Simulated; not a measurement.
Calculated with an electronic-structure code (gas phase, PBE0-D4/def2-TZVP geometries, no zero-point term in ΔE). CCSD(T)/CBS is the MP2 limit (def2-TZVPP, def2-QZVPP) plus CCSD(T) − MP2 in def2-TZVPP, frozen cores. This one scheme is used for every species. Functionals use def2-TZVPP. Each species was taken in one conformer, which may not be the lowest.

Reaction (ligand exchange at a B–O bond): `COBF` + H₂S → `FBS` + CH₃OH

`COBF`:

Cartesian coordinates in Å:
```
C -0.350 -0.475 -0.906
O -0.627 0.116 0.346
B 0.346 0.588 1.135
F -0.008 1.126 2.293
H 0.723 -0.483 -1.119
H -0.868 0.087 -1.685
H -0.724 -1.501 -0.903
H 1.507 0.542 0.839
```

H₂S:

Z-matrix (Å, degrees):
```
S
H 1 1.341
H 1 1.341 2 92.3
```

`FBS`:

Z-matrix (Å, degrees):
```
B
F 1 1.322
S 1 1.794 2 117.9
H 1 1.194 2 119.5 3 -180.0
H 3 1.342 1 94.9 2 180.0
```

CH₃OH:

```xyz
6

C    -0.192    0.273   -0.125
O     0.877   -0.367    0.534
H    -0.012    1.346   -0.059
H    -1.160    0.061    0.346
H    -0.251    0.002   -1.186
H     0.738   -1.315    0.490
```

(1) Is it downhill or uphill in electronic energy at CCSD(T)/CBS, and by how much? (Best estimate.)

(2) What do these levels give: BHLYP-D4, CAM-B3LYP-D4, ωB97M-V, PBE-QIDH, HF/def2-SVP, SCS-MP2/def2-TZVPP? (Estimate.)

Largest T1 diagnostic among the species: 0.014.

Results:

(1) The calculation gave: Uphill: ΔE = +74.6 kJ/mol.

(2) The calculation gave: BHLYP-D4 81.6, CAM-B3LYP-D4 82.8, ωB97M-V 76.8, PBE-QIDH 72.6, HF/def2-SVP 92.0, SCS-MP2/def2-TZVPP 77.2 kJ/mol.

From PBE to PBE0 (25 % exact exchange), in def2-TZVPP and without D4, ΔE moves by +3.1 kJ/mol. Leaving LDA and LC-ωPBE aside and taking each functional with its dispersion term where it has one, the values, not all of them listed here, spread over 19.6 kJ/mol, from revPBE-D4 to CAM-B3LYP-D4. LDA lies +9.6 kJ/mol from PBE without D4. In def2-TZVPP, CCSD(T) changes the Hartree–Fock value by −10.0 kJ/mol (the triples alone add −2.1 kJ/mol) and MP2 changes it by −12.1 kJ/mol.

Wall-clock times of runs on species here (3 to 8 atoms): CCSD(T)/def2-SVP single point (4 runs), 0.15 to 3.7 s each; CAM-B3LYP-D4/def2-TZVPP single point (4 runs), 0.25 to 3.8 s each; B3LYP-D4/def2-TZVPP single point (4 runs), 0.25 to 2.6 s each; wB97M-V/def2-TZVPP single point (4 runs), 0.7 to 9.6 s each; CCSD(T)/def2-TZVPP single point (4 runs), 0.3 to 44 s each; CCSD(T)/def2-QZVPP single point (3 runs), 8 s to 3.1 min each. They ran on 2 threads (processor not recorded). The program was a development build.
